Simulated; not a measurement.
A set of 12 reactions (group exchange), with CCSD(T)/CBS values in kJ/mol:

```json
{"reaction": "`OCO[SiH2]O` + `[OH][AlH2]` → `[OH][AlH][SiH2]O` + `OCO`", "ΔE": "123.8"}
{"reaction": "`O[SiH2]CC[SiH3]` + `[ZnH2]` → `O[SiH2][CH2][ZnH]` + `C[SiH3]`", "ΔE": "-75.9"}
{"reaction": "`CSBO` + `C[S][AlH2]` → `O[BH][AlH2]` + `CSSC`", "ΔE": "243.4"}
{"reaction": "`CBC#CCC` + `CC(F)S` → `CBC(F)S` + `CC#CCC`", "ΔE": "46.1"}
{"reaction": "`S[SiH2]BCCl` + `[SnH4]` → `S[SiH2][SnH3]` + `BCCl`", "ΔE": "-26.6"}
{"reaction": "`C=NB(F)Cl` + `C=C[SiH2]O` → `O[SiH2]B(F)Cl` + `C=CN=C`", "ΔE": "123.7"}
{"reaction": "`N[Si](N)(O)O[SiH3]` + `C=C` → `C=C[Si](N)(N)O` + `O[SiH3]`", "ΔE": "132.5"}
{"reaction": "`CN[SiH2]C=O` + `O/C=[CH]\\[AlH2]` → `CN[SiH2][AlH2]` + `O=C/C=C\\O`", "ΔE": "-19.6"}
{"reaction": "`C[Si](C)(Cl)Cl` + `C=C[Si](F)(F)Cl` → `C[Si](C)(Cl)/C=C\\[Si](F)(F)Cl` + HCl", "ΔE": "111.1"}
{"reaction": "`O[SiH2]O[Si](F)(Cl)Cl` + `C=C` → `C=C[Si](F)(Cl)Cl` + `O[SiH2]O`", "ΔE": "116.6"}
{"reaction": "`N=C([SiH3])BO` + `F[SiH](F)Cl` → `OB[Si](F)(F)Cl` + `N=C[SiH3]`", "ΔE": "35.6"}
{"reaction": "`O/C([SiH3])=C\\Cl` + SiH₄ → `O/C([SiH3])=C/[SiH3]` + HCl", "ΔE": "-46.6"}
```

Program: an electronic-structure code. Geometries: PBE0-D4/def2-TZVP. ΔE: electronic, gas phase. CBS: MP2 limit from def2 TZ/QZ plus the TZ coupled-cluster correction, frozen cores. This one scheme is used for every species. Double bonds are as drawn, so ΔE can hold a change between cis and trans. Functionals use def2-TZVPP. B3LYP here is the variant with VWN-RPA as its local correlation; programs differ in this. Elements past krypton have def2 core potentials. For Sn outer-core shells are correlated without core-valence functions, which leaves a few kJ/mol of doubt a bond. Scalar relativity is left out up to krypton. Each species was taken in one conformer, which may not be the lowest. Close contacts that the SMILES don't draw, and that count in the energies: S···B 2.17 Å in `CBC(F)S`; Cl···B 2.14 Å in `S[SiH2]BCCl`.

(1) Give the mean, mean absolute and largest difference (level minus CCSD(T)/CBS, kJ/mol) for: PBE-D4, ωB97X-V, B2PLYP, r2SCAN, PBE0, B3LYP, HF/def2-TZVPP, SCS-MP2/def2-TZVPP, HF/def2-QZVPP, MP2/def2-QZVPP, SCS-MP2/def2-QZVPP, HF/CBS(def2), MP2/CBS(def2), CCSD/CBS(def2). (An estimate is asked.)

The largest T1 diagnostic in the set is 0.018, for `O=C/C=C\O` (customary mark 0.02).

CCSD(T)/CBS is a level of theory with its own doubt, and the functionals carry their triple-zeta basis error, so these figures describe this set and don't rank the functionals.

Results:

(1) Computed: 
```tsv
level	mean	mean absolute	largest
PBE-D4	-9.4	14.2	-29.6
ωB97X-V	-0.4	3.0	7.4
B2PLYP	1.4	3.0	7.6
r2SCAN	-1.2	5.2	-20.1
PBE0	-5.6	8.9	-23.3
B3LYP	-0.6	5.4	12.1
HF/def2-TZVPP	10.3	14.9	27.8
SCS-MP2/def2-TZVPP	3.8	3.8	11.5
HF/def2-QZVPP	10.8	15.6	28.7
MP2/def2-QZVPP	2.5	4.2	10.6
SCS-MP2/def2-QZVPP	3.7	4.2	10.7
HF/CBS(def2)	10.9	15.7	28.8
MP2/CBS(def2)	1.9	4.1	9.5
CCSD/CBS(def2)	1.3	2.9	-7.0
```

Wall times of runs on species here (2 to 18 atoms): PBE-D4/def2-TZVPP single point (46 runs), 0.25 to 17 s each on 2 to 4 threads, plus one NVIDIA H100 GPU for 5 of the runs; PBE0-D4/def2-TZVPP single point (46 runs), 0.2 to 17 s each on 2 to 4 threads, plus one NVIDIA H100 GPU for 5 of the runs; wB97X-V/def2-TZVPP single point (46 runs), 0.6 to 38 s each on 2 to 4 threads, plus one NVIDIA H100 GPU for 5 of the runs; MP2/def2-QZVPP single point (37 runs), 3.4 to 90 s each on 2 to 4 threads, plus one NVIDIA H100 GPU for 5 of the runs; CCSD(T)/def2-TZVPP single point (44 runs), 0.25 s to 20 min each on 2 to 4 threads, plus one NVIDIA H100 GPU for 6 of the runs; PBE0-D4/def2-TZVP vibrational analysis (33 runs), 1.5 s to 9.3 min each on 2 to 4 threads, plus one NVIDIA H100 GPU for one of the runs. They ran on various AMD EPYC, Arm Neoverse and Intel Xeon processors (where recorded). Some hosts and some GPUs were shared with other jobs. The program was a development build.
